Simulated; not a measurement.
In(NH2tBu)Me3 (C7H20InN). Charge 0, multiplicity 1. Geometry PBE-D4/def2-SVP, basis def2-TZVP.

Cartesian coordinates in Å:
```
In 1.647 0.890 0.340
N -0.631 0.490 -0.505
C -1.448 -0.747 -0.323
C -2.840 -0.556 -0.954
C -0.707 -1.902 -1.009
C -1.577 -1.009 1.183
H -1.141 1.297 -0.116
H -0.538 0.694 -1.511
H -3.383 0.287 -0.479
H -3.461 -1.466 -0.831
H -2.762 -0.347 -2.042
H -0.583 -1.712 -2.096
H 0.301 -2.043 -0.572
H -1.275 -2.846 -0.896
H -0.583 -1.152 1.647
H -2.073 -0.160 1.698
H -2.186 -1.916 1.366
C 2.775 -0.712 -0.669
H 2.444 -0.838 -1.720
H 2.674 -1.686 -0.149
H 3.853 -0.451 -0.689
C 1.291 0.807 2.515
H 2.078 1.386 3.043
H 1.314 -0.229 2.908
H 0.313 1.259 2.777
C 1.620 2.890 -0.604
H 0.794 3.518 -0.211
H 1.518 2.828 -1.708
H 2.568 3.426 -0.392
```

```json
{"run": "A", "HOMO (eV)": "-5.52", "LUMO (eV)": "-0.69"}
{"run": "B", "HOMO (eV)": "-5.46", "LUMO (eV)": "-0.18"}
{"run": "C", "HOMO (eV)": "-5.25", "LUMO (eV)": "-0.71"}
{"run": "D", "HOMO (eV)": "-6.54", "LUMO (eV)": "0.42"}
{"run": "E", "HOMO (eV)": "-8.60", "LUMO (eV)": "1.41"}
{"run": "F", "HOMO (eV)": "-6.39", "LUMO (eV)": "0.09"}
```

In the def2 sets In takes a core potential; there is no spin–orbit coupling. Single mean-field runs in def2-TZVP are fitted with def2-universal-jkfit.

Problem. The runs used B97M-V, PBE, PBE0, r2SCAN, r2SCAN0, ωB97M-V. Estimate which is which.

Solution. A B97M-V (0 % exact exchange); B r2SCAN (0 % exact exchange); C PBE (0 % exact exchange); D r2SCAN0 (25 % exact exchange); E ωB97M-V (range-separated); F PBE0 (25 % exact exchange). Exact exchange lowers occupied and raises empty levels; among semilocal functionals meta-GGAs tend to open the gap a little, and such runs are hard to tell apart. The gap grows from 4.54 eV (PBE) to 10.01 eV (ωB97M-V).

Run times: 6 timed runs behind this (inputs of 29 atoms) took 2.7 to 4.9 s of wall time each (median 3.8 s), on one NVIDIA H100 GPU, with 2 threads of AMD EPYC 7R13. Among them: PBE-D4/def2-TZVP single point, 3.7 s; B97M-V/def2-TZVP single point, 4 s; wB97M-V/def2-TZVP single point, 4.4 s. Launch command: `dft run in.yaml --threads 2 --pin off --events-out ev --progress --plain --max-ram 22528MiB --backend cuda --devices 0, --max-vram 18GiB`. This isn't a like-for-like benchmark. The hosts and some GPUs were shared, so the times are rough. The program was a development build.
